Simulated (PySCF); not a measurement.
A TDDFT job was run through a driver script with this input:

```
{"job": {"kind": "uv", "xc": "B3LYP", "basis": "def2-SVPD", "nstates": 8, "ntriplets": 3}, "charge": 0, "multiplicity": 1}
Al     2.520405     0.371627     0.748516
N      0.835416     0.311999     0.129885
Si    -0.540699     1.372807     0.231235
C     -1.952937     0.117541    -0.058065
N     -1.319744    -1.124287    -0.453014
Si     0.370043    -1.199210    -0.657678
H      2.863026    -0.021831     2.203326
H      3.694148     0.748686    -0.183491
H     -0.521443     2.368543    -0.849651
H     -0.605747     2.008458     1.550610
H     -2.554572    -0.042336     0.843507
H     -2.641952     0.458931    -0.838479
H     -1.950546    -1.869116    -0.696053
H      0.806380    -1.178993    -2.062282
H      0.993810    -2.314830     0.069721
```

Output:

```
coarse grid: 13664 points
cycle   1  E = -973.9738846369  dE =  4.770e-01  |g| = 7.140e-01  |ddm| = 5.094e+00
cycle   2  E = -973.7185564491  dE =  2.553e-01  |g| = 1.240e+00  |ddm| = 2.211e+00
cycle   3  E = -974.0861090699  dE = -3.676e-01  |g| = 1.124e-01  |ddm| = 1.449e+00
cycle   4  E = -974.0888611601  dE = -2.752e-03  |g| = 5.801e-02  |ddm| = 2.540e-01
cycle   5  E = -974.0896261979  dE = -7.650e-04  |g| = 1.612e-02  |ddm| = 7.256e-02
cycle   6  E = -974.0896848853  dE = -5.869e-05  |g| = 3.728e-03  |ddm| = 2.237e-02
cycle   7  E = -974.0896883586  dE = -3.473e-06  |g| = 6.727e-04  |ddm| = 5.708e-03
final grid: 117288 points
cycle   8  E = -974.2147383835  dE = -1.891e-05  |g| = 4.361e-03  |ddm| = 6.792e-02
cycle   9  E = -974.2147314147  dE =  6.969e-06  |g| = 6.917e-03  |ddm| = 1.285e-02
cycle  10  E = -974.2147431622  dE = -1.175e-05  |g| = 6.693e-04  |ddm| = 7.983e-03
cycle  11  E = -974.2147432577  dE = -9.552e-08  |g| = 1.802e-04  |ddm| = 8.498e-04
cycle  12  E = -974.2147432652  dE = -7.431e-09  |g| = 6.264e-05  |ddm| = 2.968e-04
cycle  13  E = -974.2147432660  dE = -8.495e-10  |g| = 2.358e-05  |ddm| = 8.864e-05
converged SCF energy = -974.2147432660

Static polarisability (au): isotropic 100.384, principal 88.086 101.302 111.766

Singlet excitations
state   eV       nm        f      main configurations
  1   4.1636    297.8   0.00195   H-1->L 0.51, H->L 0.49
  2   4.3605    284.3   0.00395   H->L 0.51, H-1->L 0.49
  3   5.3353    232.4   0.00313   H->L+1 0.97
  4   5.5531    223.3   0.00013   H->L+2 0.88, H-1->L+1 0.09
  5   5.6122    220.9   0.00465   H-1->L+1 0.67, H-2->L 0.24
  6   5.6397    219.8   0.00143   H-2->L 0.74, H-1->L+1 0.21
  7   6.0465    205.1   0.00048   H-1->L+2 0.46, H->L+3 0.43
  8   6.0931    203.5   0.01628   H->L+3 0.41, H-3->L 0.35, H-1->L+2 0.19

Triplet excitations (Tamm-Dancoff, eV): 4.0539 4.2830 5.2003
```

Level of theory: TDDFT B3LYP/def2-SVPD, vertical, gas phase, core orbitals frozen in the response (PySCF 2.14.0, density-fitted response routines). Isolated species at its GFN2-xTB geometry (one conformer only). The groups on Al1 and N2 stand twisted against each other at this level; a DFT optimisation may well turn them into one plane, so the geometry is suspect.

(1) What transition dipole goes with state 8?

(2) Give the energy of state 1 in hartree, cm⁻¹ and kJ/mol.

(3) How much of the mean polarisability do the listed states account for?

(4) What share of the summed oscillator strength falls to the strongest level in this window?

(5) Which orbital energies lie behind H and L?

(6) Which species is it?

Results:

(1) |μ|² = 3f / (2ΔE) = 3 × 0.0163 / (2 × 0.2239) = 0.109 au, so |μ| = 0.84 D.

(2) 0.15301 hartree, 33582 cm⁻¹, 401.7 kJ/mol.

(3) The sum over states Σ f/ΔE² (ΔE in hartree) gives 0.80 au, under 1% of the total; the rest comes from higher roots of the same response equations.

(4) State 8 at 203 nm: 0.0163 of 0.0320, or 51%.

(5) HOMO -6.53 eV and LUMO -1.56 eV, a gap of 4.97 eV; state 1 differs from that by -0.81 eV.

(6) `[AlH2][N]1[SiH2]CN[SiH2]1` (CH9AlN2Si2), point group C1.

The SCF starts on a coarse grid; the energy jumps when the final grid takes over, and dE counts afresh there. H and L stand for HOMO and LUMO.

Hardware: an Arm Neoverse N1 with one thread, on a shared host. Cost: 66 s wall (grids of density and orbitals included), 0.81 GiB resident at most.
